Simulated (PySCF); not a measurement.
**Radial density of Po (polonium, neutral)**

TPSS, [Xe] 4f14 5d10 6s2 6p3 7s1, high-spin 5S determinant (an excited configuration). Computed with PySCF 2.14 in aug-cc-pwCVTZ-DK3, with the spin-free X2C one-electron Hamiltonian (Gaussian nucleus).

| r (bohr) | 4πr²ρ (e/bohr) | 4πr²(ρα − ρβ) |
| --- | --- | --- |
| 0.0147 | 110.1 | 0.0128 |
| 0.0247 | 110.1 | 0.0302 |
| 0.0416 | 156.7 | 0.0274 |
| 0.0699 | 134.1 | -0.0076 |
| 0.118 | 145.8 | 0.0569 |
| 0.198 | 101.9 | -0.0023 |
| 0.333 | 103.0 | 0.0996 |
| 0.560 | 44.32 | 0.1289 |
| 0.942 | 24.23 | 0.0352 |
| 1.58 | 7.380 | 0.8127 |
| 2.66 | 2.101 | 1.3359 |
| 4.48 | 0.4370 | 0.4170 |
| 7.54 | 0.1082 | 0.1082 |
| 12.7 | 0.0001838 | 0.0002 |

Densities and radii are taken from the X2C orbitals without a picture-change correction, which distorts them close to the nucleus.

Spin-orbit coupling, which splits the p, d and f shells strongly at this Z, is absent. Spin-orbit coupling is strong in this species (close to jj coupling), so the high-spin LS determinant is a model state, not a physical level. The outer electron is Rydberg-like, and this basis confines it to a smaller radius and binds it less than a complete one would.

Question: Where is the radial spin density 4πr²(ρα − ρβ) most negative, and why is it negative at all?

Answer: Around r = 0.0699 bohr, down to -0.0076 e/bohr: exchange with the open shell polarises the paired shells in an unrestricted calculation.
